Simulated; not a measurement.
Results of a calculation; reference values are marked as such.
Rg, 111 electrons, occupied as [Rn] 5f14 6d10 7s1 (a chosen configuration; the ground configuration is not known). Level of theory: scalar-relativistic Kohn-Sham, r2SCAN, spin-polarised, spherical densities, finite nucleus; open shells are filled with parallel spins first (spin-orbit coupling, left out, can overturn this in heavy ions); meta-GGA in the generalised Kohn-Sham scheme; Fermi nuclear charge, rms radius 6.05 fm (estimated from 0.836 A^(1/3) + 0.57 fm) (a radial shooting solver on a logarithmic mesh with Libxc functionals).

Normalised radial functions P(r) = r R(r), r in bohr:

```
   r/bohr * 6p down, o 7s down, + 6d up (the largest magnitude, 1.02, reaches the edge; | marks zero, & curves that meet)
 0.002518                             +*o
  0.00344                             +*o
   0.0047                             +*o
 0.006421                             +o*
 0.008772                             &  *
  0.01198                             &   *
  0.01637                           o |+    *
  0.02237                           o |+    *
  0.03056                           o | +  *
  0.04174                            o| * +
  0.05703                         *   | o  +
  0.07791                     *       |  o +
   0.1064                       *     |o+
   0.1454                          &  |   *
   0.1986                      +  o   |          *
   0.2714                          +  |o  *
   0.3708                *            |     &
   0.5065                *            |o        +
    0.692                     o       | +     *
   0.9453                +     o      |                          *
    1.291        +                    |     o                   *
    1.764         +                   |             *  o
     2.41               +             |    *            o
    3.293                     +       |*           o
    4.499                          +  *     o
    6.146                            +* o
    8.396                             &
```

6p down: eigenvalue -57.376 eV, 4 radial nodes at r = 0.0459, 0.130, 0.291, 0.626 bohr, <r> = 1.20 bohr, 90 % of the charge inside 1.72 bohr. 7s down (empty): eigenvalue -7.821 eV, 6 radial nodes at r = 0.0103, 0.0454, 0.118, 0.255, 0.520, 1.13 bohr, <r> = 2.57 bohr, 90 % of the charge inside 3.81 bohr. 6d up: eigenvalue -6.772 eV, 3 radial nodes at r = 0.120, 0.306, 0.723 bohr, <r> = 1.86 bohr, 90 % of the charge inside 2.88 bohr.

The run behind this took 0.54 s on one thread (processor not recorded).
